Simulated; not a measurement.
Species: Rn LXVIII. Configuration: [Ar] 3d1 (the NIST ground configuration). All-electron calculation, Dirac Kohn-Sham, PBE, spin-unpolarised, spherical densities, point nucleus; open shells are shared between the two j in proportion to 2j + 1. Program: a radial shooting solver on a logarithmic mesh with Libxc functionals.

Unscreened Slater integrals over Kohn-Sham orbitals (hartree). Large and small components are both included.

\begin{tabular}{lr}
integral & value \\ \hline
F0(3d5/2,3d5/2) & 6.5002 \\
F2(3d5/2,3d5/2) & 3.3803 \\
F4(3d5/2,3d5/2) & 2.1918 \\
F0(3d5/2,3d3/2) & 6.6002 \\
F2(3d5/2,3d3/2) & 3.4087 \\
G2(3d5/2,3d3/2) & 3.3123 \\
G4(3d5/2,3d3/2) & 2.1462 \\
F0(3d5/2,3p3/2) & 5.9877 \\
F2(3d5/2,3p3/2) & 2.8463 \\
G1(3d5/2,3p3/2) & 2.9062 \\
G3(3d5/2,3p3/2) & 1.9789 \\
F0(3d5/2,3p1/2) & 6.3143 \\
G3(3d5/2,3p1/2) & 2.2362 \\
F0(3d3/2,3d3/2) & 6.7074 \\
F2(3d3/2,3d3/2) & 3.4455 \\
F0(3d3/2,3p3/2) & 6.0652 \\
F2(3d3/2,3p3/2) & 2.8301 \\
G1(3d3/2,3p3/2) & 2.8252 \\
G3(3d3/2,3p3/2) & 1.9221 \\
F0(3d3/2,3p1/2) & 6.4071 \\
G1(3d3/2,3p1/2) & 3.4120 \\
F0(3p3/2,3p3/2) & 5.6990 \\
F2(3p3/2,3p3/2) & 2.8204 \\
F0(3p3/2,3p1/2) & 5.9593 \\
G2(3p3/2,3p1/2) & 2.8015 \\
F0(3p1/2,3p1/2) & 6.2787 \\
\end{tabular}

The calculation behind this took 0.1 s of wall time on one thread (processor not recorded).
